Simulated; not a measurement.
Reactions of `F[SiH](F)[SeH]`.

Isolated molecules relaxed with PBE0-D4/def2-TZVP; ΔE leaves out vibrations. CCSD(T)/CBS is the MP2 limit (def2-TZVPP, def2-QZVPP) plus CCSD(T) − MP2 in def2-TZVPP, frozen cores. This one scheme is used for every species, atoms too. DFT in def2-TZVPP. No spin–orbit coupling; open shells (•) take unrestricted orbitals. For Se outer-core shells are correlated without core-valence functions, so the limit isn't a true one: a few kJ/mol of doubt a bond, and 10 to 20 or more in all where bonds break to atoms. Scalar relativity is left out up to krypton. One conformer a species, not always the lowest.

```tsv
reaction	CCSD(T)/CBS(def2) (kJ/mol)
`F[SiH](F)[SeH]` + `N=C(O)[SiH3]` → `N=C(O)[SiH2][SeH]` + `F[SiH2]F`	14
`F[SiH](F)[SeH]` + H₂O → `O[SiH](F)[SeH]` + H–F	?
`F[SiH](F)[SeH]` + `O[SiH3]` → `F[SiH]([SeH])O[SiH3]` + H–F	13
`F[SiH](F)[SeH]` + `C=N` → `C=N[SiH](F)F` + H₂Se	7
`F[SiH](F)[SeH]` + NH₃ → `N[SiH](F)[SeH]` + H–F	78
`F[SiH](F)[SeH]` + `N[SiH](Cl)Cl` → `F[SiH](F)N[SiH](Cl)Cl` + H₂Se	?
`F[SiH](F)[SeH]` + CH₄ → `C[SiH](F)[SeH]` + H–F	140
`F[SiH](F)[SeH]` + `BN` → `NB[SeH]` + `F[SiH2]F`	1
`F[SiH](F)[SeH]` + H• → `F[Si](F)[SeH]`• + H₂	-43
`F[SiH](F)[SeH]` → `[SeH]`• + `F[SiH]F`•	?
```

(1) Fill in the missing values. (An estimate is asked.)

Largest T1 diagnostic: 0.014, for `N=C(O)[SiH3]`.

## Answers

(1) Computed: `F[SiH](F)[SeH]` + H₂O → `O[SiH](F)[SeH]` + H–F: +33.0 kJ/mol; `F[SiH](F)[SeH]` + `N[SiH](Cl)Cl` → `F[SiH](F)N[SiH](Cl)Cl` + H₂Se: -19.5 kJ/mol; `F[SiH](F)[SeH]` → `[SeH]`• + `F[SiH]F`•: +376.4 kJ/mol.

Wall times of runs on species here (2 to 10 atoms): PBE0-D4/def2-TZVPP single point (24 runs), 0.05 to 11 s each on 2 to 4 threads, plus one NVIDIA H100 GPU for one of the runs; PBE0-D4/def2-TZVP vibrational analysis (21 runs), 0.15 s to 2.3 min each on 2 to 4 threads. They ran on various AMD EPYC, Arm Neoverse and Intel Xeon processors (where recorded). Some hosts and some GPUs were shared, so the times are rough. The program was a development build.
